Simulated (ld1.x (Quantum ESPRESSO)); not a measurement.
**PBE ultrasoft dataset for iron (Fe), scalar-relativistic all-electron reference.**

| Quantity | Value |
| --- | --- |
| Element | iron (Fe) |
| Generator | ld1.x (Quantum ESPRESSO) 7.5 |
| Type | ultrasoft |
| Functional | PBE |
| Relativity | scalar-relativistic |
| Frozen core | [Ne] |
| Valence charge | 16 |
| Reference configuration | 3s2 3p6 3d6 4s0.5 4p0 (charge +1.5) |
| Partial waves | 3s (bound): rcut 1.20, rcutus 1.50 bohr; 4s (bound): rcut 1.20, rcutus 1.50 bohr; 3p (bound): rcut 1.15, rcutus 1.35 bohr; 4p (bound, empty): rcut 1.15, rcutus 1.35 bohr; 3d (bound): rcut 1.00, rcutus 1.25 bohr; 3d channel at -0.2 Ry: rcut 1.00, rcutus 1.25 bohr |
| Local potential | all-electron potential smoothed inside 1.00 bohr (lloc = -1) |
| Core correction | Bessel-smoothed model core inside 0.70 bohr |
| Augmentation charge | PSQ, radius 0.80 bohr |

All-electron outer shells of the reference configuration (PBE, scalar-relativistic, ld1.x):

| shell | level (eV) | outermost node (bohr) | outermost maximum (bohr) |
| --- | --- | --- | --- |
| 2p | -711.62 | – | 0.18 |
| 3s | -107.35 | 0.33 | 0.70 |
| 3p | -73.39 | 0.30 | 0.72 |
| 3d | -20.69 | – | 0.71 |
| 4s | -16.17 | 1.00 | 2.24 |
| 4p | -10.74 | 1.09 | 2.70 |

(1) Does this generation succeed?

Answers

(1) No. ld1.x (Quantum ESPRESSO) 7.5 stopped with "chargeps: negative rho": the spherical valence density built from the smooth waves and the augmentation charge turned negative at some radius.

The calculation behind this lasted 0.64 s of wall time on one thread (processor not recorded).
